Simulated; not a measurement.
Start from `[SiH3]SCS` and change one atom or group to get `N[SiH2]CS[SiH3]`.

PBE0-D4/def2-TZVP geometries, multiplicity 1. Each molecule was computed in one conformer, which needn't be the lowest.

```json
{"property": "size of the dipole moment (ωB97M-V/def2-TZVPP) / D", "`[SiH3]SCS`": "0.55"}
{"property": "size of the dipole moment (B3LYP/def2-TZVPP) / D", "`[SiH3]SCS`": "0.57"}
{"property": "size of the dipole moment (PBE/def2-TZVPP) / D", "`[SiH3]SCS`": "0.62"}
{"property": "LUMO energy (PBE/def2-TZVPP) / eV", "`[SiH3]SCS`": "-1.30"}
{"property": "HOMO–LUMO gap (ωB97M-V/def2-TZVPP) / eV", "`[SiH3]SCS`": "10.65"}
{"property": "HOMO–LUMO gap (PBE0/def2-TZVPP) / eV", "`[SiH3]SCS`": "6.60"}
```

**Question.** What does the change do to each property? (An estimate is asked.)

**Answer.** Computed: 
| property | `N[SiH2]CS[SiH3]` | shift |
| --- | --- | --- |
| size of the dipole moment (ωB97M-V/def2-TZVPP) / D | 0.87 | 0.32 |
| size of the dipole moment (B3LYP/def2-TZVPP) / D | 0.88 | 0.31 |
| size of the dipole moment (PBE/def2-TZVPP) / D | 0.93 | 0.31 |
| LUMO energy (PBE/def2-TZVPP) / eV | -0.86 | 0.44 |
| HOMO–LUMO gap (ωB97M-V/def2-TZVPP) / eV | 10.89 | 0.24 |
| HOMO–LUMO gap (PBE0/def2-TZVPP) / eV | 7.01 | 0.41 |

Dipoles are sizes alone; their direction can turn.

B3LYP here is the variant with VWN-RPA as its local correlation; programs differ in this.

Positive LUMOs are unbound, so they and the gaps depend on the basis.

Wall times of runs on species here (10 to 14 atoms): PBE0-D4/def2-TZVPP single point (2 runs), 1.6 to 5.5 s each on 2 threads, plus one NVIDIA H100 GPU for one of the runs; PBE0-D4/def2-TZVP vibrational analysis, 3.5 min on 2 threads. They ran on AMD EPYC 7R13 or Arm Neoverse V1. The hosts and some GPUs were shared with other jobs. The program was a development build.
